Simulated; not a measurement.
Isolated molecules relaxed with PBE0-D4/def2-TZVP; ΔE leaves out vibrations. CBS: MP2 limit from def2 TZ/QZ plus the TZ coupled-cluster correction, frozen cores. DFT in def2-TZVPP. Scalar relativity is left out up to krypton. Each species was taken in one conformer, which may not be the lowest.

`CC[CH2][ZnH]` + `NCS` → `CCSCN` + `[CH3][ZnH]`  (substitution at a C–C bond)

Task: Is it downhill or uphill in electronic energy at CCSD(T)/CBS, and by how much? (Best estimate.)

Result: The calculation gave: Downhill: ΔE = -26.3 kJ/mol.

Task: What do these levels give: PBE0-D4, ωB97X-V, ωB97M-V, PBE, SCS-MP2/def2-TZVPP, HF/def2-QZVPP? (Estimate.)

Result: Computed: PBE0-D4 -27.7, ωB97X-V -27.5, ωB97M-V -27.8, PBE -26.8, SCS-MP2/def2-TZVPP -25.5, HF/def2-QZVPP -21.6 kJ/mol.

Largest T1 diagnostic among the species: 0.014.

Wall-clock times of runs on species here: CCSD(T)/def2-TZVPP single point (2 runs), 24 s to 5.5 min each. They ran on 2 to 4 threads of Arm Neoverse V1 or Arm Neoverse V2. Shared hosts; development build.
